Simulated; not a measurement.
Problem. Predict a relaxed structure of GaH2(nPr) (C3H9Ga), charge 0, singlet, at PBE0-D4/def2-SVP.

Solution. 
```xyz
13

Ga   -1.2989    0.8782   -1.8197
H    -2.8600    0.6575   -1.8586
H    -0.6897    2.1052   -2.6014
C    -0.1300   -0.3140   -0.7582
C     0.1302    0.2282    0.6526
C     1.0352   -0.6710    1.4854
H     0.8308   -0.4393   -1.2875
H    -0.5911   -1.3145   -0.6922
H    -0.8272    0.3648    1.1878
H     0.5826    1.2348    0.5930
H     2.0188   -0.7950    1.0042
H     1.2036   -0.2599    2.4935
H     0.5958   -1.6750    1.6009
```
 This is one stationary point.

The PBE0-D4/def2-SVP relaxation behind this (13 atoms in its input) took 5.5 s of wall time on 4 threads of Arm Neoverse V2. The host was shared, so the time is rough. The program was a development build.
